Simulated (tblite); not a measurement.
A geometry optimisation, step by step.

Compound: C4H4FOSi (doublet state).
Bonds: O1–C2 (double), C2–C3, C3–C4 (double), C4–Si5, Si5–F6, C4–C7, C2–C7. Hydrogens: H8 on C3; H9 on Si5; H10, H11 on C7.
Bond orders are those of one Lewis drawing.

Computed with GFN2-xTB (tblite), gas phase: L-BFGS steps from a force-field or distance-geometry start until the largest atomic force falls under 0.01 eV/Å. 9 of its 52 geometries are shown.

Step 0: E = -573.1098 eV, largest atomic force 1.634 eV/Å
```
atom  x, y, z in Å  |  force x, y, z in eV/Å
O1     -2.884    0.532    0.142   -0.023   0.277   0.248
C2     -1.709    0.323    0.022    0.301  -0.840  -0.522
C3     -0.913   -0.626   -0.790   -0.656   0.126  -0.214
C4      0.259   -0.170   -0.300    1.162  -0.201   0.218
Si5     2.071   -0.624   -0.564   -1.441  -0.649   0.415
F6      2.930    0.472    0.221    0.437   0.308   0.273
C7     -0.395    0.852    0.626   -0.289   0.252   0.082
H8     -1.185   -1.376   -1.519    0.097   0.130   0.147
H9      2.347   -1.958    0.020    0.136   0.572  -0.390
H10    -0.211    1.903    0.412    0.139   0.017   0.015
H11    -0.306    0.675    1.705    0.137   0.006  -0.273
```

Step 6: E = -573.2694 eV, largest atomic force 0.472 eV/Å
```
atom  x, y, z in Å  |  force x, y, z in eV/Å
O1     -2.875    0.547    0.171   -0.063  -0.041   0.018
C2     -1.710    0.299   -0.006   -0.345   0.159  -0.014
C3     -0.929   -0.618   -0.813   -0.308  -0.039  -0.009
C4      0.244   -0.183   -0.266    0.221  -0.138  -0.137
Si5     1.982   -0.622   -0.450    0.032  -0.339   0.017
F6      2.962    0.453    0.216    0.347   0.247   0.203
C7     -0.412    0.862    0.610   -0.063   0.071   0.059
H8     -1.178   -1.385   -1.524    0.006   0.044   0.031
H9      2.405   -1.934   -0.042    0.226  -0.074  -0.176
H10    -0.196    1.905    0.404    0.009   0.065  -0.102
H11    -0.288    0.677    1.675   -0.063   0.045   0.111
```

Step 13: E = -573.3771 eV, largest atomic force 0.405 eV/Å
```
atom  x, y, z in Å  |  force x, y, z in eV/Å
O1     -2.930    0.562    0.200    0.174  -0.125  -0.160
C2     -1.766    0.313   -0.019    0.313   0.242   0.086
C3     -0.982   -0.606   -0.803   -0.037  -0.168   0.042
C4      0.230   -0.201   -0.258   -0.037   0.097   0.142
Si5     1.961   -0.681   -0.207   -0.151  -0.125  -0.085
F6      3.060    0.405    0.248   -0.068  -0.037   0.064
C7     -0.450    0.876    0.585    0.027   0.156   0.177
H8     -1.230   -1.361   -1.514   -0.091  -0.229  -0.193
H9      2.648   -1.944   -0.249    0.031   0.069  -0.131
H10    -0.190    1.900    0.331   -0.118   0.073  -0.052
H11    -0.347    0.739    1.659   -0.044   0.048   0.109
```

Step 19: E = -573.4134 eV, largest atomic force 0.156 eV/Å
```
atom  x, y, z in Å  |  force x, y, z in eV/Å
O1     -2.916    0.557    0.173   -0.061   0.052  -0.061
C2     -1.747    0.321   -0.022    0.030   0.048   0.089
C3     -0.978   -0.626   -0.782    0.080   0.019   0.049
C4      0.231   -0.202   -0.235   -0.036   0.046   0.096
Si5     1.946   -0.724   -0.164    0.102  -0.071  -0.065
F6      3.050    0.369    0.273   -0.094  -0.032   0.067
C7     -0.448    0.896    0.597   -0.054  -0.020  -0.018
H8     -1.254   -1.366   -1.509    0.093  -0.086   0.021
H9      2.717   -1.927   -0.345   -0.079   0.060  -0.106
H10    -0.215    1.920    0.307   -0.021  -0.092   0.058
H11    -0.379    0.784    1.682    0.039   0.077  -0.130
```

Step 26: E = -573.4502 eV, largest atomic force 0.197 eV/Å
```
atom  x, y, z in Å  |  force x, y, z in eV/Å
O1     -2.921    0.600    0.094    0.001   0.021   0.024
C2     -1.749    0.324   -0.015   -0.047  -0.073  -0.135
C3     -0.960   -0.649   -0.727    0.039  -0.073  -0.002
C4      0.235   -0.204   -0.173   -0.041  -0.112  -0.073
Si5     1.941   -0.759   -0.179    0.081   0.075   0.034
F6      2.993    0.328    0.379    0.047  -0.064   0.047
C7     -0.466    0.910    0.610    0.126   0.017  -0.007
H8     -1.178   -1.421   -1.444   -0.067   0.002   0.073
H9      2.729   -1.910   -0.549   -0.129   0.137  -0.032
H10    -0.237    1.919    0.289    0.047   0.148  -0.102
H11    -0.382    0.864    1.689   -0.057  -0.078   0.172
```

Step 32: E = -573.4785 eV, largest atomic force 0.150 eV/Å
```
atom  x, y, z in Å  |  force x, y, z in eV/Å
O1     -2.907    0.640    0.033    0.041  -0.056  -0.040
C2     -1.742    0.325   -0.034    0.012   0.062   0.019
C3     -0.949   -0.693   -0.676   -0.102  -0.004  -0.008
C4      0.238   -0.228   -0.126    0.014   0.050  -0.057
Si5     1.955   -0.737   -0.159   -0.057   0.026  -0.054
F6      3.014    0.265    0.518    0.073  -0.031   0.040
C7     -0.460    0.925    0.601   -0.090  -0.021  -0.006
H8     -1.178   -1.494   -1.356    0.003   0.000   0.072
H9      2.682   -1.819   -0.759    0.046   0.017   0.017
H10    -0.221    1.927    0.241    0.037  -0.106   0.100
H11    -0.427    0.892    1.691    0.023   0.062  -0.082
```

Step 38: E = -573.4855 eV, largest atomic force 0.078 eV/Å
```
atom  x, y, z in Å  |  force x, y, z in eV/Å
O1     -2.910    0.642    0.005    0.001   0.026   0.000
C2     -1.744    0.329   -0.042   -0.031  -0.019   0.037
C3     -0.956   -0.704   -0.662    0.016   0.020  -0.015
C4      0.234   -0.227   -0.127    0.007   0.019   0.064
Si5     1.956   -0.718   -0.172    0.034  -0.016  -0.045
F6      3.033    0.224    0.564   -0.009  -0.036   0.000
C7     -0.466    0.926    0.597   -0.024   0.039  -0.005
H8     -1.186   -1.526   -1.314   -0.015  -0.019   0.007
H9      2.682   -1.779   -0.810    0.028   0.022   0.024
H10    -0.204    1.923    0.250   -0.005   0.036  -0.038
H11    -0.435    0.912    1.685   -0.003  -0.073  -0.027
```

Step 45: E = -573.4879 eV, largest atomic force 0.027 eV/Å
```
atom  x, y, z in Å  |  force x, y, z in eV/Å
O1     -2.913    0.649   -0.008    0.010   0.021   0.013
C2     -1.747    0.332   -0.043   -0.002  -0.011   0.001
C3     -0.957   -0.706   -0.653    0.003  -0.008  -0.007
C4      0.234   -0.225   -0.120    0.002   0.003  -0.007
Si5     1.957   -0.709   -0.193    0.013   0.009   0.001
F6      3.038    0.192    0.588   -0.011  -0.004   0.004
C7     -0.469    0.933    0.593    0.006  -0.005  -0.002
H8     -1.189   -1.540   -1.287   -0.010  -0.017  -0.010
H9      2.699   -1.760   -0.829    0.003  -0.002   0.002
H10    -0.206    1.930    0.245   -0.010   0.006   0.008
H11    -0.441    0.906    1.681   -0.004   0.009  -0.002
```

Step 51: E = -573.4881 eV, largest atomic force 0.008 eV/Å
```
atom  x, y, z in Å  |  force x, y, z in eV/Å
O1     -2.910    0.654   -0.005   -0.005  -0.003   0.001
C2     -1.746    0.331   -0.043    0.001   0.001  -0.003
C3     -0.958   -0.707   -0.654    0.000   0.001   0.000
C4      0.234   -0.225   -0.123    0.000  -0.001  -0.001
Si5     1.958   -0.706   -0.198   -0.002  -0.001   0.000
F6      3.037    0.191    0.591   -0.005   0.003   0.005
C7     -0.469    0.933    0.592    0.008  -0.002  -0.001
H8     -1.191   -1.543   -1.286   -0.005   0.001   0.000
H9      2.701   -1.761   -0.827    0.002   0.001   0.000
H10    -0.209    1.931    0.247    0.001   0.001  -0.002
H11    -0.441    0.905    1.680    0.006  -0.002   0.000
```

**Question.** Summarise the path.

**Answer.** The energy falls by 36.51 kJ/mol from step 0 to step 51; nine tenths of that is first reached at step 27. It falls at every step. The largest force goes from 1.634 to 0.008 eV/Å. Among the bonds C4–Si5 changes most, from 1.886 to 1.792 Å; the atoms move by 0.377 Å rms after alignment.

What follows is the cost of the whole relaxation. Hardware: one thread of an Arm Neoverse V1 (shared host). Cost: 0.31 s wall.
